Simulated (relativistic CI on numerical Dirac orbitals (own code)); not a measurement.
**Md23+: q coefficients and field-shift factors**

Calculated at this level of theory: Dirac-Coulomb-Breit CI, KLI orbitals optimised for each configuration, derivatives by finite differences, unscaled Slater integrals, QED left out (own radial code, finite nucleus).

CI space (outside the closed core [Kr] 4d10 4f14 5s2): 5p6 5d10, 5p6 5d9 5f, 5p6 5d9 6s, 5p5 5d10 5f, 5p6 5d9 6p. Double excitations out of closed p, d and f shells are left out; levels of such configurations are missing from the list, as are those of other unlisted configurations, and high levels can miss mixing partners.

With x = (α/α₀)² − 1 an excitation energy changes as ω = ω₀ + qx; K = 2q/ω₀ is the relative enhancement. Terms are leading LS components, so labels can repeat. The field-shift factor is F = δν/δ⟨r²⟩ for the transition from the lowest level.

Lowest level 5p6 5d10 1S_0.

```csv
Level,ω₀ (cm⁻¹),q (cm⁻¹),F (GHz/fm²)
5p6 5d9 6s 3D_3,1166296,-736900,3270
5p6 5d9 6s 1D_2,1175716,-729400,3240
5p6 5d9 5f 3P°_0,1176411,-13810,108
5p6 5d9 5f 3P°_1,1190805,-9486,110
5p6 5d9 5f 3D°_2,1214941,-9314,112
5p6 5d9 5f 3H°_5,1215374,-14120,110
5p6 5d9 5f 3F°_3,1230965,-13640,112
5p6 5d9 5f 3H°_6,1235065,11120,119
5p6 5d9 5f 3G°_4,1235239,-13670,111
5p6 5d9 5f 1D°_2,1241336,8525,118
5p6 5d9 5f 3F°_4,1260284,11050,120
5p6 5d9 5f 3G°_5,1269877,10590,121
5p6 5d9 5f 1F°_3,1276302,10450,121
5p6 5d9 5f 3D°_1,1299271,55420,128
5p6 5d9 6s 3D_1,1312689,-590100,3300
5p6 5d9 6s 3D_2,1319047,-586000,3280
5p6 5d9 5f 3H°_4,1355789,129400,138
5p6 5d9 5f 1D°_2,1363451,132200,142
5p6 5d9 5f 3D°_2,1380739,148600,147
5p6 5d9 5f 3G°_3,1392057,132100,142
5p6 5d9 5f 1H°_5,1394898,155200,149
5p6 5d9 5f 1F°_3,1410810,148200,150
5p6 5d9 5f 3G°_4,1413195,155600,150
```

At this charge energies of transitions that change n are usually good to better than 1 %, and those within a shell (Δn = 0) to a few per cent.

(1) Which transition from the lowest level has the largest |K|?

## Answers

(1) 5p6 5d9 6s 3D_3 at 1166296 cm⁻¹, K = -1.26.
